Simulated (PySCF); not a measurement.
Dipole moment (D) of eight halogen compounds: PBE beside ωB97X, computed with PySCF for isolated molecules in the bases named; differences from unrounded values. The eight are the first of their class met in an unordered collection, after screening for sound electronic states; none was chosen by its value, except that the dipole had to exceed 0.05 D. Each molecule has one DFT geometry for both levels.

```csv
molecule,basis,ωB97X,PBE,difference
"C₅H₃Br, SMILES C(C(Br)=C=C)#C",def2-TZVP,1.80,1.65,-0.15
"C₃H₅Br, SMILES C=C(C)Br",def2-TZVP,1.75,1.64,-0.10
"C4H7Cl, SMILES C/C=C(\C)Cl",def2-TZVP,2.09,1.96,-0.13
"C4H6ClF, SMILES FC1(Cl)CCC1",def2-TZVP,2.48,2.32,-0.16
"C₅H₅Cl, SMILES C=C(Cl)C#CC",def2-TZVP,2.21,2.23,0.02
"CBr2F2, SMILES FC(F)(Br)Br",def2-TZVP,0.46,0.27,-0.19
"Se(F)(Et) (C₂H₅FSe), SMILES C([Se]F)C",def2-TZVP,2.59,2.38,-0.21
"(3R)-1-fluoro-3-methylcyclobutene (C5H7F), SMILES C[C@H]1C=C(F)C1",def2-TZVP,1.60,1.44,-0.16
```

PBE lies below ωB97X in 7 and above it in 1 of the eight; the mean signed difference is -0.14 and the largest -0.21 D.
